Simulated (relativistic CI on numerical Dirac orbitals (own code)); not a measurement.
Electric-dipole transitions in Bh40+

Method of calculation: Dirac-Coulomb-Breit CI, separate exchange-only KLI orbitals for each configuration, QED by a radiative potential, unscaled Slater integrals (own radial code, finite nucleus).

CI space (outside the closed core [Kr] 4d10): 4f¹⁴5s²5p⁵, 4f¹⁴5s5p⁶, 4f¹⁴5s²5p⁴5d, 4f¹⁴5s²5p⁴5f, 4f¹⁴5s5p⁵5d, 4f¹⁴5s²5p⁴5g, 4f¹⁴5s5p⁵5f, 4f¹⁴5s²5p³5d5f, 4f¹³5s²5p⁶, 4f¹⁴5s5p⁵5g, 4f¹⁴5s²5p⁴6s, 4f¹⁴5p⁶5d, 4f¹⁴5s5p⁴5d². Double excitations out of closed p, d and f shells are left out; levels of such configurations are missing from the list, as are those of other unlisted configurations, and high levels can miss mixing partners.

```csv
λ vac (Å),Lower,Upper,A (s⁻¹),gf,Branching (%)
27.074,4f¹⁴5s²5p⁵ ²P°3/2 [1],4f¹⁴5s²5p⁴6s ²P3/2 [47],5.96e+12,2.62e+00,100.0
35.126,4f¹⁴5s²5p⁵ ²P°3/2 [1],4f¹⁴5s²5p⁴5d ²P3/2 [21],5.62e+12,4.16e+00,100.0
35.142,4f¹⁴5s²5p⁵ ²P°3/2 [1],4f¹⁴5s²5p⁴5d ²S1/2 [20],7.97e+12,2.95e+00,100.0
35.174,4f¹⁴5s²5p⁵ ²P°3/2 [1],4f¹⁴5s²5p⁴5d ²D5/2 [19],5.83e+12,6.49e+00,100.0
35.379,4f¹⁴5s²5p⁵ ²P°1/2 [11],4f¹⁴5s²5p⁴5d ²D3/2 [86],4.43e+12,3.32e+00,100.0
39.639,4f¹⁴5s²5p⁴5d ⁴D5/2 [3],4f¹⁴5s5p⁵5d ²D°3/2 [50],2.07e+12,1.95e+00,38.4
39.704,4f¹⁴5s²5p⁴5d ⁴F9/2 [8],4f¹⁴5s5p⁵5d ²F°7/2 [56],2.38e+12,4.51e+00,47.8
39.846,4f¹⁴5s²5p⁴5d ²F7/2 [5],4f¹⁴5s5p⁵5d ²F°5/2 [49],2.91e+12,4.16e+00,54.0
40.646,4f¹⁴5s²5p⁴5d ²D5/2 [10],4f¹⁴5s5p⁵5d ²D°5/2 [57],2.58e+12,3.83e+00,55.2
41.153,4f¹⁴5s²5p⁴5d ²F7/2 [7],4f¹⁴5s5p⁵5d ²D°5/2 [53],1.72e+12,2.61e+00,76.0
41.274,4f¹⁴5s²5p⁴5d ⁴D5/2 [3],4f¹⁴5s5p⁵5d ⁴D°5/2 [44],1.55e+12,2.37e+00,61.2
41.408,4f¹⁴5s²5p⁴5d ²F7/2 [5],4f¹⁴5s5p⁵5d ⁴F°7/2 [45],1.77e+12,3.65e+00,75.3
42.034,4f¹⁴5s²5p⁴5d ⁴F9/2 [8],4f¹⁴5s5p⁵5d ⁴F°9/2 [52],1.62e+12,4.30e+00,73.0
53.960,4f¹⁴5s²5p⁴5d ⁴F5/2 [17],4f¹⁴5s²5p⁴5f ⁴G°7/2 [117],1.15e+12,4.00e+00,81.3
54.073,4f¹⁴5s²5p⁴5d ²G7/2 [18],4f¹⁴5s²5p⁴5f ²H°9/2 [119],1.33e+12,5.83e+00,95.0
54.318,4f¹⁴5s²5p⁴5d ²F7/2 [5],4f¹⁴5s²5p⁴5f ²G°9/2 [32],1.33e+12,5.88e+00,94.8
54.492,4f¹⁴5s²5p⁴5d ⁴D5/2 [3],4f¹⁴5s²5p⁴5f ⁴F°7/2 [29],8.72e+11,3.10e+00,75.8
54.509,4f¹⁴5s²5p⁴5d ⁴D3/2 [2],4f¹⁴5s²5p⁴5f ²F°5/2 [26],6.36e+11,1.70e+00,62.0
54.564,4f¹⁴5s²5p⁴5d ²D3/2 [6],4f¹⁴5s²5p⁴5f ²F°5/2 [34],9.70e+11,2.60e+00,81.7
58.745,4f¹⁴5s²5p⁴5f ²G°9/2 [32],4f¹⁴5s²5p³5d5f ²H11/2 [161],1.59e+12,9.85e+00,n/a
59.943,4f¹⁴5s²5p⁴5d ⁴D7/2 [22],4f¹⁴5s²5p⁴5f ⁴F°9/2 [130],1.19e+12,6.43e+00,94.9
60.089,4f¹⁴5s²5p⁴5f ²F°7/2 [38],4f¹⁴5s²5p³5d5f ²G9/2 [169],1.57e+12,8.49e+00,n/a
60.373,4f¹⁴5s²5p⁴5d ²G9/2 [25],4f¹⁴5s²5p⁴5f ²H°11/2 [139],1.08e+12,7.06e+00,100.0
60.420,4f¹⁴5s²5p⁴5d ⁴F9/2 [8],4f¹⁴5s²5p⁴5f ⁴G°11/2 [35],1.10e+12,7.25e+00,100.0
60.493,4f¹⁴5s²5p⁴5d ²F7/2 [7],4f¹⁴5s²5p⁴5f ²G°9/2 [33],9.13e+11,5.01e+00,91.3
60.539,4f¹⁴5s²5p⁴5d ²D5/2 [10],4f¹⁴5s²5p⁴5f ²F°7/2 [41],7.97e+11,3.50e+00,79.1
61.161,4f¹⁴5s²5p⁴5f ⁴G°11/2 [35],4f¹⁴5s²5p³5d5f ²I13/2 [158],1.74e+12,1.37e+01,n/a
61.793,4f¹⁴5s²5p⁵ ²P°1/2 [11],4f¹⁴5s²5p⁴5d ²D3/2 [37],1.87e+12,4.28e+00,96.0
62.281,4f¹⁴5s²5p⁵ ²P°3/2 [1],4f¹⁴5s²5p⁴5d ²D5/2 [13],1.65e+12,5.76e+00,100.0
63.395,4f¹⁴5s²5p⁵ ²P°3/2 [1],4f¹⁴5s²5p⁴5d ²P3/2 [12],1.17e+12,2.81e+00,100.0
```

Terms are leading LS components. Brackets give the number of a level in order of energy, since labels repeat. The list gives strong lines, with weight on those to low levels, without lines whose two gauges differ by over a factor of 2.5, among the lowest 200 of 748 levels, so that lines to higher ones, which can be the strongest, are missing. Levels whose partners in the same complex of configurations lie outside the list can be far off, and so can their lines. Rates are taken at the computed energies, electric ones in the length gauge.

At this charge energies of transitions that change n are usually good to better than 1 %, and those within a shell (Δn = 0) to a few per cent.

(1) From the table, what is the radiative lifetime of 4f¹⁴5s²5p⁴6s ²P3/2?

Results:

(1) The listed rates from this level add up to about 5.96e+12 s⁻¹, 100 % of its decay; with all channels τ = 1.68e-13 s.

LS names give the leading component of a level, which can be under half, so a name can repeat, a term be missing and a line seem to break the LS rules.

The run behind this needed 1.7 s (wall time) on one thread of Arm Neoverse N1. The host was shared, so the time is rough.
